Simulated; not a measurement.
Results of a calculation; reference values are marked as such.
All-electron atom: the manganese ion Mn+ in [Ar] 3d5 4s1 (the NIST ground configuration). Code: a radial shooting solver on a logarithmic mesh with Libxc functionals. Model: non-relativistic Kohn-Sham, PBE, spin-polarised, spherical densities, point nucleus; open shells are filled with parallel spins first.

Radial electron density D(r) = 4 pi r^2 rho(r):

| r (bohr) | D(r) (e/bohr) | spin D(r) |
|---|---|---|
| 0.003443 | 1.325 | 0.000559 |
| 0.004483 | 2.133 | 0.000898 |
| 0.005884 | 3.426 | 0.00144 |
| 0.007662 | 5.315 | 0.00222 |
| 0.009977 | 8.029 | 0.00332 |
| 0.0131 | 11.84 | 0.00482 |
| 0.01705 | 16.49 | 0.00651 |
| 0.02238 | 21.83 | 0.00812 |
| 0.02914 | 26.57 | 0.00878 |
| 0.03795 | 29.49 | 0.00748 |
| 0.04981 | 29.36 | 0.00333 |
| 0.06486 | 26.48 | -0.00212 |
| 0.08514 | 23.40 | -0.00245 |
| 0.1109 | 23.97 | 0.0179 |
| 0.1444 | 28.75 | 0.0877 |
| 0.1895 | 32.95 | 0.266 |
| 0.2467 | 29.76 | 0.635 |
| 0.3238 | 19.69 | 1.35 |
| 0.4217 | 12.31 | 2.42 |
| 0.5491 | 12.58 | 3.60 |
| 0.7207 | 14.96 | 4.23 |
| 0.9385 | 12.63 | 3.84 |
| 1.232 | 7.133 | 2.82 |
| 1.604 | 3.161 | 1.86 |
| 2.089 | 1.408 | 1.18 |
| 2.741 | 0.6818 | 0.662 |
| 3.57 | 0.2827 | 0.282 |
| 4.686 | 0.07216 | 0.0722 |
| 6.101 | 0.009932 | 0.00993 |
| 7.945 | 0.0005571 | 0.000557 |

D(r) has 3 maxima, at r = 0.0431, 0.197, 0.732 bohr, and minima at 0.0945, 0.472 bohr, inside which lie 2.13, 10.63 electrons.

Time and hardware: the run behind this took 0.14 s of wall time on one thread (processor not recorded).
